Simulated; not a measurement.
Exchange energies: the exact (Fock) value of the Kohn-Sham orbitals and density-functional approximations, in hartree. Species: Ga3+ [Ar] 3d10; Li [He] 2s1; Cn [Rn] 5f14 6d10 7s2. Method: non-relativistic Kohn-Sham, PBE, spin-polarised, spherical densities, point nucleus; computed with a radial shooting solver on a logarithmic mesh with Libxc functionals. Every spin shell is full or empty, so the densities are truly spherical. Functionals are evaluated on that one density, not self-consistently.

| functional | Ga3+ | Li | Cn |
|---|---|---|---|
| exact | -72.7703 | -1.77080 | -595.266 |
| LDA | -68.556 | -1.5315 | -575.72 |
| PBE | -72.561 | -1.7513 | -593.17 |
| revPBE | -72.729 | -1.7760 | -593.54 |
| PW91 | -72.877 | -1.7571 | -595.30 |
| OPTX | -73.439 | -1.7724 | -608.65 |
| WC | -72.104 | -1.7143 | -591.91 |
| AM05 | -68.955 | -1.5857 | -576.56 |
| B86b | -72.927 | -1.7676 | -594.94 |
| EV93 | -73.015 | -1.8576 | -591.60 |
| revTPSS | -72.323 | -1.7771 | -589.92 |
| SCAN | -73.008 | -1.7737 | -594.91 |

Timing: 3 timed runs behind this took 0.16 to 0.54 s of wall time each, on one thread (processor not recorded).
